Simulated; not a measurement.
Problem. Charge is removed step by step from the 5d5/2 level of Ra3+, starting from [Xe] 4f14 5d(3/2: 4, 5/2: 6) 6s2 6p5. Level of theory: Dirac Kohn-Sham, PBE, spin-unpolarised, spherical densities, finite nucleus; open shells fill j = l - 1/2 first; Fermi nuclear charge, rms radius 5.7211 fm (a radial shooting solver on a logarithmic mesh with Libxc functionals). At the starting occupation the eigenvalue is -90.632 eV. Estimate the energy to remove one whole electron from this level, the eigenvalue at the end, and how far E(n) bends from a straight line.

Solution. Delta-SCF 99.629 eV; final eigenvalue -108.77 eV; the deviation from the straight line is -2.268 eV at 0.5 electron removed, the largest on the grid computed. Slater's transition state (half an electron removed) gives 99.592 eV. Integrating minus the eigenvalue over the occupation (Janak's theorem) gives 99.629 eV. The mean slope of the eigenvalue, de/dn, is 18.1 eV per electron.

Run times: 5 timed runs behind this took 0.14 s of wall time each, on one thread (processor not recorded).
